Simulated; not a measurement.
The numbers below are computed, except where a source is named.
Species: Er4+. Configuration: [Xe] 4f10 (the NIST ground configuration).

Code: a radial shooting solver on a logarithmic mesh with Libxc functionals. Model: Dirac Kohn-Sham, XLYP, spin-unpolarised, spherical densities, point nucleus; open shells are shared between the two j in proportion to 2j + 1.

Energy parts (eV):
total: -356417.98
kinetic: 393526.65
electron-nucleus: -878497.02
Hartree: 136146.50
exchange-correlation: -7594.12

Orbitals (lengths in bohr, moments of r in powers of bohr; <r^-3> diverges for s and p1/2; r(max) is where P^2 peaks):
| orbital | occ. | eigenvalue (eV) | <r^2> | r(max) | <1/r> | <r^-3> |
|---|---|---|---|---|---|---|
| 1s1/2 | 2 | -57373.35 | 0.0005677 | 0.01285 | 77.60 | - |
| 2s1/2 | 2 | -9678.986 | 0.008773 | 0.07340 | 18.66 | - |
| 2p1/2 | 2 | -9220.972 | 0.006329 | 0.05512 | 18.63 | - |
| 2p3/2 | 4 | -8303.737 | 0.007548 | 0.06134 | 16.15 | 12190 |
| 3s1/2 | 2 | -2212.654 | 0.05794 | 0.2074 | 6.826 | - |
| 3p1/2 | 2 | -2011.848 | 0.05363 | 0.1950 | 6.741 | - |
| 3p3/2 | 4 | -1819.260 | 0.06047 | 0.2080 | 6.109 | 2658 |
| 3d3/2 | 4 | -1476.006 | 0.04764 | 0.1642 | 5.994 | 452.3 |
| 3d5/2 | 6 | -1433.933 | 0.04954 | 0.1679 | 5.840 | 395.4 |
| 4s1/2 | 2 | -480.8482 | 0.2903 | 0.4738 | 2.863 | - |
| 4p1/2 | 2 | -400.5540 | 0.3028 | 0.4759 | 2.755 | - |
| 4p3/2 | 4 | -356.8756 | 0.3401 | 0.5034 | 2.537 | 603.6 |
| 4d3/2 | 4 | -224.6603 | 0.3813 | 0.5056 | 2.321 | 88.43 |
| 4d5/2 | 6 | -216.6677 | 0.3957 | 0.5144 | 2.267 | 76.01 |
| 4f5/2 | 4.28571 | -56.6310 | 0.6625 | 0.4982 | 1.773 | 12.22 |
| 4f7/2 | 5.71429 | -55.3997 | 0.6815 | 0.5030 | 1.751 | 11.73 |
| 5s1/2 | 2 | -99.0048 | 1.625 | 1.090 | 1.113 | - |
| 5p1/2 | 2 | -75.8487 | 1.982 | 1.176 | 0.9984 | - |
| 5p3/2 | 4 | -69.4176 | 2.248 | 1.251 | 0.9258 | 88.11 |
| 5d3/2 | 0 | -38.6410 | 4.032 | 1.584 | 0.6805 | 7.608 |
| 5d5/2 | 0 | -37.9652 | 4.176 | 1.615 | 0.6668 | 6.513 |
| 6s1/2 | 0 | -34.2714 | 8.223 | 2.580 | 0.4722 | - |
| 6p1/2 | 0 | -28.1062 | 10.26 | 2.894 | 0.4243 | - |
| 6p3/2 | 0 | -26.7685 | 11.13 | 3.022 | 0.4075 | 19.06 |

The highest occupied level is 4f7/2 at -55.400 eV. The density falls to 0.001 e/bohr^3 at r = 3.00 bohr.

The run behind this took 0.21 s (wall time) on one thread (processor not recorded).
